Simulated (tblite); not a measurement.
Input of a run (GFN2-xTB geometry optimisation, gas phase (tblite 0.8.0)), started from a force field or distance geometry:
```
{"job": {"kind": "relax", "xc": "GFN2-xTB", "basis": "xTB"}, "charge": 0, "multiplicity": 2}
C      3.792300    -0.868800     0.017600
C      2.490300    -0.207300    -0.296600
C      1.449200     0.335100    -0.545900
Si    -0.146600     1.154800    -0.931800
C     -1.482100     0.424800     0.160600
Si    -3.059100     1.315300    -0.398700
Si    -1.785800    -1.385200    -0.172800
H      3.629200    -1.496500     0.892300
H      4.114800    -1.529000    -0.828700
H      4.570300    -0.096800     0.145300
H     -0.536700     0.906500    -2.334800
H     -0.085700     2.598300    -0.674600
H     -1.337100     0.628000     1.245200
H     -2.711300     2.758900    -0.274700
H     -3.145200     1.040200    -1.854500
H     -2.699500    -1.872900     0.918800
H     -0.548600    -2.156000    -0.150900
H     -2.517100    -1.542800    -1.457000
```

Output (eV, eV/Å):
```
step      E/eV     max force
  0    -522.59464    1.905
  1    -522.66231    2.772
  2    -522.71349    1.284
  3    -522.74588    0.424
  4    -522.76795    0.411
  5    -522.79290    0.492
  6    -522.82001    0.445
  7    -522.84006    0.341
  8    -522.85181    0.219
  9    -522.86222    0.229
 10    -522.87532    0.325
 11    -522.88961    0.347
 12    -522.90092    0.211
 13    -522.90781    0.191
 14    -522.91280    0.200
 15    -522.91879    0.208
 16    -522.92549    0.201
 17    -522.93063    0.140
 18    -522.93387    0.123
 19    -522.93679    0.139
 20    -522.94030    0.174
 21    -522.94386    0.137
 22    -522.94661    0.100
 23    -522.94869    0.104
 24    -522.95067    0.124
 25    -522.95254    0.127
 26    -522.95375    0.083
 27    -522.95427    0.042
 28    -522.95457    0.040
 29    -522.95491    0.043
 30    -522.95530    0.046
 31    -522.95566    0.044
 32    -522.95597    0.048
 33    -522.95624    0.041
 34    -522.95651    0.044
 35    -522.95678    0.043
 36    -522.95711    0.044
 37    -522.95752    0.045
 38    -522.95796    0.046
 39    -522.95834    0.055
 40    -522.95865    0.049
 41    -522.95901    0.045
 42    -522.95958    0.067
 43    -522.96032    0.072
 44    -522.96100    0.061
 45    -522.96142    0.044
 46    -522.96168    0.041
 47    -522.96194    0.049
 48    -522.96222    0.046
 49    -522.96249    0.038
 50    -522.96273    0.039
 51    -522.96301    0.040
 52    -522.96337    0.053
 53    -522.96370    0.045
 54    -522.96390    0.029
 55    -522.96403    0.027
 56    -522.96417    0.035
 57    -522.96436    0.037
 58    -522.96461    0.042
 59    -522.96485    0.031
 60    -522.96503    0.026
 61    -522.96517    0.031
 62    -522.96530    0.028
 63    -522.96544    0.031
 64    -522.96559    0.029
 65    -522.96576    0.038
 66    -522.96592    0.033
 67    -522.96603    0.027
 68    -522.96610    0.023
 69    -522.96618    0.025
 70    -522.96629    0.039
 71    -522.96644    0.040
 72    -522.96655    0.024
 73    -522.96661    0.016
 74    -522.96665    0.014
 75    -522.96669    0.020
 76    -522.96674    0.019
 77    -522.96678    0.015
 78    -522.96681    0.011
 79    -522.96683    0.011
 80    -522.96685    0.013
 81    -522.96688    0.012
 82    -522.96691    0.009
```

Task: Summarise the run.

Result: The energy falls by 0.372 eV over 82 L-BFGS steps, the largest force on an atom goes from 1.91 to 0.009 eV/Å, and the atoms move by 0.246 Å rms after alignment. The bond that changes most is C1–C2 (ends: carbon bonded to C and 3 H; carbon bonded to 2 C), which shortens by 0.047 Å. Bonds longer at the end by more than 0.005 Å: 5 of 17; shorter: 9. Among the angles that change most is C5–Si6–H14, from 103.7° to 113.6°. Among the dihedrals that turn most is Si6–C5–Si7–H18, from 39° to 60°. The energy never rose by more than 1e-5 eV on the way. The first step brought 18 % of the lowering.

Task: What are the final bond lengths?

Result: C1–C2 1.446 Å, C2≡C3 1.205 Å, C3–Si4 1.844 Å, Si4–C5 1.911 Å, C5–Si6 1.898 Å, C5–Si7 1.902 Å, C1–H8 1.090 Å, C1–H9 1.090 Å, C1–H10 1.090 Å, Si4–H11 1.468 Å, Si4–H12 1.471 Å, C5–H13 1.095 Å, Si6–H14 1.465 Å, Si6–H15 1.462 Å, Si7–H16 1.467 Å, Si7–H17 1.467 Å, Si7–H18 1.466 Å. Numbering counts from 1 in the input's order; the species is `[SiH2][C@H]([SiH2]C#CC)[SiH3]` [radical].

Time: 0.59 s wall. Hardware: Arm Neoverse V2, one thread, shared host with 96 logical CPUs at a one-minute load of 46.

Its GFN2-xTB frequencies are all real (lowest 27 cm⁻¹). 3 starts were optimised and ended at 0.00, 0.39 and 0.40 kcal/mol (GFN2-xTB); the lowest of these is shown.

One conformer stands for the species.

All values are computed, not measured.
